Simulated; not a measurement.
Consider the redistribution: `C[N](C)[SnH]([OH])[F]` + `[SiH3][SiH2]Cl` → `[OH][SnH2][F]` + `CN(C)[SiH]([SiH3])Cl`.

Isolated molecules relaxed with PBE0-D4/def2-TZVP; ΔE leaves out vibrations. CCSD(T)/CBS adds triple-zeta CCSD(T) − MP2 to the extrapolated MP2 energy (def2 sets, frozen cores). Functionals use def2-TZVPP. B3LYP here is the variant with VWN-RPA as its local correlation; programs differ in this. Elements past krypton have def2 core potentials. For Sn outer-core shells are correlated without core-valence functions, which leaves a few kJ/mol of doubt a bond. One conformer a species, not always the lowest.

(1) Is it downhill or uphill in electronic energy at CCSD(T)/CBS, and by how much? (An estimate is asked.)

(2) What do these levels give: ωB97X-V, B2PLYP, B3LYP, HF/def2-QZVPP, SCS-MP2/def2-QZVPP, MP2/CBS(def2)? (An estimate is asked.)

Largest T1 diagnostic among the species: 0.014.

Answers

(1) Computed: Downhill: ΔE = -0.60 eV.

(2) The calculation gave: ωB97X-V -0.68, B2PLYP -0.65, B3LYP -0.65, HF/def2-QZVPP -0.66, SCS-MP2/def2-QZVPP -0.61, MP2/CBS(def2) -0.60 eV.

The D4 term adds −0.06 eV with B3LYP and −0.04 eV with PBE0; it sums over pairs of atoms, weighted by their polarisabilities, and B3LYP, whose exchange is more repulsive, gets the larger term. From PBE to PBE0 (25 % exact exchange), in def2-TZVPP and without D4, ΔE moves by −0.03 eV.

Wall-clock times of runs on species here (6 to 16 atoms): PBE0-D4/def2-TZVPP single point (4 runs), 1.6 to 10 s each on 2 to 8 threads, plus one NVIDIA H100 GPU for one of the runs; PBE0-D4/def2-TZVP vibrational analysis (3 runs), 45 s to 9.1 min each on 2 to 8 threads. The processor was AMD EPYC 7R13 (where recorded). Some hosts and some GPUs were shared with other jobs. The program was a development build.
